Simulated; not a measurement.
`CC#[C][GeH2][OH]` + `S=C[SiH2]S` → `[OH][GeH2][SiH2]S` + `CC#CC=S`  (formal exchange of groups at a Ge–C bond)

Gas-phase electronic energies from the program, PBE0-D4/def2-TZVP geometries. CBS: MP2 limit from def2 TZ/QZ plus the TZ coupled-cluster correction, frozen cores. For Ge outer-core shells are correlated without core-valence functions, which leaves a few kJ/mol of doubt a bond. Scalar relativity is left out up to krypton. Each species was taken in one conformer, which may not be the lowest.

`CC#[C][GeH2][OH]`:

Cartesian coordinates in Å:
```
C -1.087 -0.155 -2.252
C -0.463 -0.207 -0.946
C 0.062 -0.252 0.141
Ge 0.871 -0.307 1.853
O 1.557 1.291 2.232
H -1.554 -1.112 -2.496
H -1.860 0.616 -2.284
H -0.350 0.070 -3.027
H 2.067 -1.261 1.875
H -0.195 -0.686 2.896
H 0.953 2.003 2.008
```

`S=C[SiH2]S`:

Z-matrix (Å, degrees):
```
Si
C 1 1.877
S 1 2.136 2 109.2
H 1 1.485 2 110.2 3 114.0
H 1 1.480 2 108.4 3 -123.1
S 2 1.611 1 122.6 3 113.8
H 2 1.095 1 118.1 3 -64.0
H 3 1.344 1 94.1 2 -63.7
```

`[OH][GeH2][SiH2]S`:

Cartesian coordinates in Å:
```
O 0.484 1.506 -0.894
Ge -0.950 0.597 -0.302
Si 0.130 -1.092 0.983
S 1.912 -1.566 -0.094
H 0.268 2.173 -1.549
H -1.862 1.561 0.488
H -1.733 0.057 -1.518
H 0.398 -0.601 2.362
H -0.688 -2.327 1.080
H 2.041 -0.307 -0.556
```

`CC#CC=S`:

Cartesian coordinates in Å:
```
C 1.279 0.964 -0.893
C 0.264 0.238 -0.167
C -0.581 -0.390 0.427
C -1.565 -1.098 1.133
S -2.042 -2.613 0.808
H 2.267 0.542 -0.684
H 1.293 2.020 -0.615
H 1.110 0.888 -1.970
H -2.024 -0.551 1.960
```

```
            species  CCSD(T)/def2-TZVPP energy (Eh)
 `CC#[C][GeH2][OH]`                     -2268.41943
       `S=C[SiH2]S`                     -1124.95685
`[OH][GeH2][SiH2]S`                     -2841.18141
          `CC#CC=S`                      -552.18818
```

Work out ΔE.

ΔE = (-2841.18141) + (-552.18818) − (-2268.41943) − (-1124.95685) = 0.00669 Eh = +17.6 kJ/mol. CCSD(T)/CBS gives +13.7 kJ/mol.

Largest T1 diagnostic among the species: 0.016.

From PBE to PBE0 (25 % exact exchange), in def2-TZVPP and without D4, ΔE moves by +10.0 kJ/mol. In def2-TZVPP, CCSD(T) changes the Hartree–Fock value by −12.3 kJ/mol (the triples alone add −3.5 kJ/mol) and MP2 changes it by −12.0 kJ/mol.

Wall-clock times of runs on species here (8 to 11 atoms): PBE0-D4/def2-TZVPP single point (4 runs), 2.7 to 4.3 s each on 2 to 4 threads; PBE0-D4/def2-TZVP relaxation (4 runs), 30 to 58 s each on 2 to 4 threads; CCSD(T)/def2-TZVPP single point (4 runs), 65 s to 3.5 min each on 2 to 4 threads; PBE0-D4/def2-TZVP vibrational analysis (2 runs), 2.1 to 3.3 min each on 2 threads. They ran on various AMD EPYC and Arm Neoverse processors. The hosts were shared, and the program was a development build.
